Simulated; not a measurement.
An input meant for NbSCl3 (charge 0, singlet; with a point charge).

```yaml
crystal:
  periodic: [false, false, false]
  atoms:
    - {symbol: Nb, position_ang: [-0.000180, 0.000170, -0.024640]}
    - {symbol: S, position_ang: [0.024036, -0.032111, 4.689821]}
    - {symbol: Cl, position_ang: [4.779855, 0.022762, -1.579450]}
    - {symbol: Cl, position_ang: [-2.412240, 4.151020, -1.514406]}
    - {symbol: Cl, position_ang: [-2.391492, -4.141863, -1.571303]}
basis:
  gaussian: {orbitals: STO-3G, point_charges: [{charge: 1.00, position_ang: [5.166, 0.840, 0.000]}]}
hamiltonian: {xc: {name: PBE-QIDH}}
scf: {omitted_lower_state_checks: [starts]}
output: {forces: true}
```

```sh
$ dft run in.yaml --threads 2 --pin off --events-out ev --progress --plain --max-ram 4352MiB
```

Shortened log:

```
Functional definition: PBE-QIDH
687 factors; integrals over basis functions are off by at most 5.8e-5 eV
mean field evaluation 1: about -148944.3696 eV, gradient 3.6e1 eV
mean field evaluation 2: about -148944.3712 eV, gradient 3.6e1 eV
mean field evaluation 4: about -148881.1681 eV, gradient 8.2e1 eV
mean field evaluation 8: about -148974.8300 eV, gradient 6.0e0 eV
mean field evaluation 16: about -148979.2460 eV, gradient 2.4e-1 eV
mean field evaluation 32: about -148979.3195 eV, gradient 4.3e-2 eV
mean field evaluation 64: about -148979.3374 eV, gradient 4.6e-5 eV
mean field -148979.33738998 eV, -5474.8896672599 hartree, gradient 1.6e-10 eV, S^2 0.000000; 0 other end points of the search recorded, 0 dependent functions left out; unrestricted orbitals would lower it
34 core orbitals not correlated: weight in the atoms' cores, before any rotation towards them, 1.000 or more for the frozen orbitals, at most 0.000 for the correlated occupied ones
reference -148979.33740243 eV, -5474.8896677174 hartree; 20, 20 occupied and 9, 9 virtual orbitals, 687 factors
second order -17.29356844 eV of doubles, -0.00000000 eV of singles
Total energy: -148985.10192524 eV, -5475.1015100235 hartree
Atom 0 at    -0.000180     0.000170    -0.024640 Å, force     0.145210    -0.015694     0.322432 eV/Å
Atom 1 at     0.024036    -0.032111     4.689821 Å, force     0.030445     0.005582    -0.153056 eV/Å
Atom 2 at     4.779855     0.022762    -1.579450 Å, force     0.499227     1.242163     2.416602 eV/Å
Atom 3 at    -2.412240     4.151020    -1.514406 Å, force    -0.157453     0.741998    -0.100706 eV/Å
Atom 4 at    -2.391492    -4.141863    -1.571303 Å, force    -0.148539    -0.755872    -0.115285 eV/Å
Dipole moment:    -4.139033    -0.018465    -0.128493 e Å
Checks for a lower state left out: starts
```

In this input the geometry is stretched to more than twice its size. The run converged. The result belongs to that input, not to the species as meant.

Correlated methods freeze 34 core orbitals; core or outer-core shells of Nb are correlated, in sets that lack core-valence functions. The restricted singlet is unstable: a solution with broken spin symmetry lies lower.

Cost: the run behind this (5 atoms in its input) took 37 s (wall time) on 2 threads of Arm Neoverse V2. The host was shared, and the program was a development build.
